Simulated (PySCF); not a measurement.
CH8FGeNOSi

The system: CH8FGeNOSi, a small molecule; neutral, singlet. The structure, one conformer, was relaxed in the gas phase by PBE0-D3(BJ)/def2-SVP. No frequency run checks that it is a minimum.

SMILES: O[C](F)([GeH3])N[SiH3]

```csv
atom,x (Å),y (Å),z (Å)
C1,0.632,0.753,-0.037
N2,-0.682,0.702,0.481
Si3,-1.918,-0.485,0.120
Ge4,1.492,-1.013,-0.382
O5,1.503,1.441,0.771
F6,0.608,1.411,-1.280
H7,-1.042,1.633,0.695
H8,-1.464,-1.827,0.587
H9,-3.115,-0.043,0.892
H10,-2.281,-0.593,-1.327
H11,0.647,-1.778,-1.416
H12,1.593,-1.823,0.919
H13,2.881,-0.714,-0.954
H14,1.142,2.322,0.947
```

Shieldings: GIAO PBE0/pcSseg-1. Shifts are against computed references at the same level: C TMS (σ 184.4 ppm), H TMS (σ 31.27 ppm), Si TMS (σ 352.0 ppm). Core levels by delta-SCF with SCAN, pcX-2 on the ionised atom and pcseg-1 elsewhere, spin-free X2C (2p3/2 is the spin-free 2p value less a third of a first-order spin-orbit splitting); from the vacuum level, for chosen atoms.

Problem. Give the NMR and core-level values of the distinct atoms.

Solution. 
| atoms | bonded to | σ (ppm) | δ (ppm) | core level (eV) |
| --- | --- | --- | --- | --- |
| C1 | 1 F + 1 Ge + 1 N + 1 O | 66.9 | 117.5 | 1s 294.65 |
| N2 | 1 C + 1 Si + 1 H | 196.6 | - | 1s 405.04 |
| Si3 | 1 N + 3 H | 407.7 | -55.7 | 2p3/2 107.36 |
| Ge4 | 1 C + 3 H | 1555.9 | - | - |
| O5 | 1 C + 1 H | 200.8 | - | 1s 539.37 |
| F6 | 1 C | 236.4 | - | 1s 691.75 |
| H7 | 1 N | 30.48 | 0.78 | - |
| H8 H9 H10 | 1 Si | 26.53 | 4.74 | - |
| H11 H12 H13 | 1 Ge | 27.01 | 4.26 | - |
| H14 | 1 O | 29.68 | 1.59 | - |

Values are those of this one static structure, with the three H of a rotating XH3 group averaged; atoms that internal rotation interchanges would show their mean in an NMR spectrum.

Problem. By CAM-B3LYP/def2-SVPD (TDDFT singlets, Tamm-Dancoff triplets, ionisation by delta-SCF), where does absorption start, and what does vertical ionisation take?

Solution. The lowest singlet lies at 6.59 eV (f 0.009), the strongest of the first 6 at 8.03 eV (f 0.056), the lowest triplet at 6.29 eV; vertical ionisation takes 9.92 eV.

Shieldings and excitations lack spin-orbit coupling, which matters at and next to atoms heavier than Zn.

Timing: 3 timed runs behind this (inputs of 14 atoms) took 19 s to 2.2 min of wall time each, on one thread of Arm Neoverse V2. Of these: PBE0/pcSseg-1 NMR shielding, 19 s; TDDFT CAM-B3LYP/def2-SVPD, 2.2 min. Each time covers all that its run computed. The hosts were shared with other jobs.
